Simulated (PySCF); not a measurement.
Dipole response of Po⁻ (polonium, charge -1)

[Xe] 4f14 5d10 6s2 6p5, 2P determinant. Calculation: PySCF 2.14, in aug-cc-pVTZ-PP with ECP60MDF; scalar relativity through the core potential. Coupled (time-dependent) response in atomic units; α is the mean over directions.

```json
{"method": "UHF", "mean α (bohr³)": "93.15", "α xx, yy, zz": "74.91, 102.3, 102.3", "C₆ (like pair)": "1541", "S(−4)": "2474"}
{"method": "PBE0", "mean α (bohr³)": "103.5", "α xx, yy, zz": "82.90, 113.8, 113.8", "C₆ (like pair)": "1761", "S(−4)": "3231"}
```

S(−4) is the Cauchy moment in α(ω) = α(0) + S(−4) ω² + …

Spin-orbit coupling is absent.

α(iu) at UHF:

```tsv
u (hartree)	α(iu) (bohr³)
0	93.15
0.0500	87.57
0.100	75.54
0.200	52.27
0.300	36.53
0.500	20.15
0.750	11.60
1.00	7.653
1.50	4.186
2.00	2.700
3.00	1.416
5.00	0.5894
```

A single London oscillator, α(iu) = α/(1 + u²/ω²), gives C₆ = (3/4) ω α². Matching the computed C₆ needs ω = 4 × 1541 / (3 × 93.15²) = 0.237 hartree.

For an ion, C₆ is the dispersion term alone; charge-induced terms of lower order in 1/R come first.

The components differ because the open shell of this determinant is not spherical; for a pure term their mean is the scalar polarisability.

Energies and moments cover only the electrons outside the core potential. Spin-orbit coupling, absent here, splits the open shell strongly.
